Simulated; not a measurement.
Md3+, 98 electrons, occupied as [Rn] 5f12.

Method: Dirac Kohn-Sham, PBE, spin-unpolarised, spherical densities, finite nucleus; open shells fill j = l - 1/2 first; Fermi nuclear charge, rms radius 5.89 fm (estimated from 0.836 A^(1/3) + 0.57 fm); computed with a radial shooting solver on a logarithmic mesh with Libxc functionals.

Energy parts (hartree):
part                       energy
total                 -35809.4798
kinetic                46422.0150
electron-nucleus      -94733.4129
Hartree                13072.9505
exchange-correlation    -571.0324

Orbitals (lengths in bohr, moments of r in powers of bohr; <r^-3> diverges for s and p1/2; r(max) is where P^2 peaks):
\begin{tabular}{lrrrrrr}
orbital & occ. & eigenvalue (hartree) & <r> & <1/r> & <r^-3> & r(max) \\ \hline
1s1/2 & 2 & -5357.853 & 0.01181 & 146.4 & - & 0.006779 \\
2s1/2 & 2 & -1038.931 & 0.04866 & 37.89 & - & 0.04183 \\
2p1/2 & 2 & -1006.843 & 0.03877 & 37.99 & - & 0.02891 \\
2p3/2 & 4 & -780.5324 & 0.05031 & 25.42 & 49880 & 0.03909 \\
3s1/2 & 2 & -270.5722 & 0.1274 & 13.61 & - & 0.1188 \\
3p1/2 & 2 & -255.4950 & 0.1188 & 13.55 & - & 0.1092 \\
3p3/2 & 4 & -202.0918 & 0.1394 & 10.21 & 12900 & 0.1292 \\
3d3/2 & 4 & -178.3609 & 0.1196 & 10.11 & 2318 & 0.09855 \\
3d5/2 & 6 & -168.1811 & 0.1255 & 9.509 & 1678 & 0.1037 \\
4s1/2 & 2 & -73.27118 & 0.2746 & 5.839 & - & 0.2633 \\
4p1/2 & 2 & -66.19851 & 0.2712 & 5.737 & - & 0.2583 \\
4p3/2 & 4 & -51.63665 & 0.3103 & 4.593 & 3585 & 0.2959 \\
4d3/2 & 4 & -40.47885 & 0.3037 & 4.421 & 616.8 & 0.2824 \\
4d5/2 & 6 & -37.90855 & 0.3148 & 4.209 & 433.0 & 0.2927 \\
4f5/2 & 6 & -23.20572 & 0.2970 & 3.974 & 112.9 & 0.2437 \\
4f7/2 & 8 & -22.48744 & 0.3023 & 3.894 & 104.2 & 0.2482 \\
5s1/2 & 2 & -17.72174 & 0.5567 & 2.656 & - & 0.5346 \\
5p1/2 & 2 & -14.77327 & 0.5724 & 2.546 & - & 0.5446 \\
5p3/2 & 4 & -10.96923 & 0.6542 & 2.106 & 930.1 & 0.6190 \\
5d3/2 & 4 & -6.65180 & 0.7131 & 1.888 & 137.8 & 0.6536 \\
5d5/2 & 6 & -6.09010 & 0.7408 & 1.802 & 94.76 & 0.6767 \\
6s1/2 & 2 & -3.34445 & 1.219 & 1.110 & - & 1.117 \\
6p1/2 & 2 & -2.44877 & 1.346 & 0.9913 & - & 1.204 \\
6p3/2 & 4 & -1.83759 & 1.599 & 0.8058 & 139.2 & 1.415 \\
5f5/2 & 6 & -1.34567 & 1.021 & 1.302 & 13.79 & 0.7929 \\
5f7/2 & 6 & -1.26237 & 1.053 & 1.263 & 12.31 & 0.8096 \\
\end{tabular}

The highest occupied level is 5f7/2 at -34.351 eV. The density falls to 0.001 e/bohr^3 at r = 3.30 bohr. Summed over all electrons, <r^2> = 47.61 bohr^2, which gives a Langevin (diamagnetic) susceptibility term of -37.7 x 10^-6 cm^3/mol.

Cost: the run behind this took 0.21 s on one thread (processor not recorded).
